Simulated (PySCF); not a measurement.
Mean polarisability (bohr³) of eight silicon and germanium compounds: PBE beside ωB97X, computed with PySCF for isolated molecules in the bases named; differences from unrounded values. The eight are the first of their class met in an unordered collection, after screening for sound electronic states; none was chosen by its value. Each molecule has one DFT geometry for both levels.

```tsv
molecule	basis	ωB97X	PBE	difference
Se(OH)(OSiH3) (H4O2SeSi), SMILES O[Se]O[SiH3]	def2-TZVP	58.6	61.8	3.2
Cl₂H₆Si₃, SMILES [SiH3][Si]([SiH3])(Cl)Cl	def2-TZVP	107.2	114.1	6.9
C2H7NSi2, SMILES C[Si@@H]1N=C[SiH2]1	def2-TZVP	82.2	86.9	4.6
C₂H₁₀FNSi₂, SMILES CC[SiH2][Si@@H](N)F	def2-TZVP	84.4	89.7	5.3
H7NO2Si2, SMILES N[Si@H](O)O[SiH3]	def2-TZVP	61.8	65.8	4.1
C₃H₈O₂Si, SMILES C1OC[SiH]1CO	def2-TZVP	67.4	71.6	4.2
ClH5SSi2, SMILES [SiH3]S[SiH2]Cl	def2-TZVP	80.9	85.1	4.2
C2H8ClNSi2, SMILES C[Si@H](Cl)/C=N/[SiH3]	def2-TZVP	94.7	101.6	6.9
```

PBE lies below ωB97X in 0 and above it in 8 of the eight; the mean signed difference is 4.9 and the largest 6.9 bohr³.
